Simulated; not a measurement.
Task: All-electron atom: Ac+ in [Rn] 7s2 (the NIST ground configuration). All-electron calculation, Dirac Kohn-Sham, PBEsol, spin-unpolarised, spherical densities, finite nucleus; Fermi nuclear charge, rms radius 5.6697 fm. Program: a radial shooting solver on a logarithmic mesh with Libxc functionals. Some entries of the table are withheld. Estimate them.

orbital  occ.  eigenvalue (eV)  <r^2> (bohr^2)
1s1/2       2        -106729.4       0.0002876
2s1/2       2        -19690.32        0.004259
2p1/2       2        -18983.50        0.002952
2p3/2       4        -15735.73        0.004121
3s1/2       2        -4914.381         0.02754
3p1/2       2        -4589.634         0.02480
3p3/2       4        -3848.143         0.03098
3d3/2       4        -3321.095         0.02335
3d5/2       6        -3168.038         0.02501
4s1/2       2        -1225.640          0.1289
4p1/2       2              (1)             (2)
4p3/2       4              (3)             (4)
4d3/2       4        -655.0250          0.1588
4d5/2       6        -619.7824          0.1681
4f5/2       6        -311.5047          0.1666
4f7/2       8        -302.6278          0.1714
5s1/2       2        -268.3498          0.5717
5p1/2       2        -213.4756          0.6283
5p3/2       4        -170.7451          0.7701
5d3/2       4         -90.4985             (5)
5d5/2       6         -84.3152             (6)
6s1/2       2              (7)           2.854
6p1/2       2         -32.1090           3.627
6p3/2       4         -25.2526           4.615
7s1/2       2          -9.2982           17.18

Result: 
(1) 4p1/2 eigenvalue (eV): -1080.234
(2) 4p1/2 <r^2> (bohr^2): 0.1291
(3) 4p3/2 eigenvalue (eV): -890.1975
(4) 4p3/2 <r^2> (bohr^2): 0.1576
(5) 5d3/2 <r^2> (bohr^2): 1.016
(6) 5d5/2 <r^2> (bohr^2): 1.081
(7) 6s1/2 eigenvalue (eV): -47.4195

Cost: the run behind this needed 0.15 s on one thread (processor not recorded).
